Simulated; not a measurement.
These are the eigenvalues of the occupied orbitals of an atom or ion with whole-number occupations (eV). Method: scalar-relativistic Kohn-Sham, LDA (Slater exchange, Perdew-Zunger correlation), spin-polarised, spherical densities, finite nucleus; Fermi nuclear charge, rms radius of each element as measured or else 0.836 A^(1/3) + 0.57 fm; computed with a radial shooting solver on a logarithmic mesh with Libxc functionals.

orbital  eigenvalue
1s down   -138901.7
1s up     -138901.7
2s up     -26744.43
2s down   -26744.41
2p up     -21612.97
2p down   -21612.95
3s up     -6917.994
3s down   -6917.605
3p up     -5517.280
3p down   -5516.873
3d up     -4433.465
3d down   -4433.132
4s up     -1844.551
4s down   -1844.265
4p up     -1388.236
4p down   -1387.971
4d up     -975.8144
4d down   -975.5217
4f up     -555.7551
4f down   -555.3490
5s up     -433.6335
5s down   -432.4426
5p up     -287.3263
5p down   -285.8663
5d up     -146.8303
5d down   -145.1791
6s up      -73.5390
6s down    -72.1254
6p up      -39.8355
6p down    -38.8366
5f up      -19.9910
5f down    -18.4562

Which element is it, and in what charge state? The configuration may be excited. Open shells, if any, are filled with parallel spins first.

Answer. Z = 99, einsteinium, charge +2: Es2+ in [Rn] 5f11. The list shows which subshells hold electrons but not how many an open one holds; the 1s level, -5104.5 hartree, gives Z - s = 101.0 by -(Z - s)^2/2, which with screening and relativity narrows Z to a few neighbours, and the depths of the outer levels then fix element, charge and occupations together.

Time and hardware: the run behind this took 0.4 s on one thread (processor not recorded).
